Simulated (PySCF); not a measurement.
Unknown compound

Molecular formula: C4H8O4Si. Simulated spectra:

1H NMR (400 MHz, computed): δ 4.92 (s, 2H), 3.98 (s, 3H), 2.21 (s, 3H).

13C{1H} NMR (computed): δ 187.1 (C), 176.5 (C), 52.9 (CH3), 23.7 (CH3).

PySCF 2.14 calculation with structure optimised with GFN2-xTB and shielding tensors at PBE0/pcSseg-1 (GIAO); a single conformation, gas phase, non-relativistic, rapidly exchanging positions averaged.

Shifts are taken against calculated references (same method and geometry level): 1H (σ = 31.72 ppm), 13C (σ = 186.93 ppm) vs TMS.

Deduce the structure.

Answers


- The formula gives 2 degrees of unsaturation (no ring in the answer).
- 4 carbon signals for 4 carbons: no two carbons are equivalent.
- Carbon types of the structure: 2 × C, 2 × CH3, leaving 2 H on heteroatoms.
- δC 187.1, 176.5: carbonyl carbon.
- δC 52.9: methyl carbon bonded to O; deshielded by the electronegative neighbour.
- δC 23.7: methyl carbon α to a carbonyl; α to the electron-withdrawing carbonyl group.
- δH 4.92: hydrogen on a silicon bonded to C, O.
- δH 3.98: hydrogen on a methyl carbon bonded to O; its carbon carries O, hence the downfield position.
- δH 2.21: hydrogen on a methyl carbon α to a carbonyl; α to C=O.

Structure: SMILES O=C(OC)[SiH2]OC(C)=O.

The data come from this structure; uniqueness wasn't tested.

Shifts are as computed. Against solution values, carbons near 30 ppm lie about +3 ppm off and those near 130 ppm about +5 ppm. Of 1211 compounds with measured shifts, 218 miss one by over three times the rms of a fit or turn the order of signals round; such compounds aren't used in these exercises. No couplings were computed; multiplicities are counted from neighbouring protons, with m where these are inequivalent, close in shift, in a saturated or five-membered ring or joined by F or P, and br s for small geminal =CH2 splittings.

Time and hardware: the PBE0/pcSseg-1 NMR shielding run behind this (17 atoms in its input) took 2.2 min of wall time on one thread (processor not recorded).
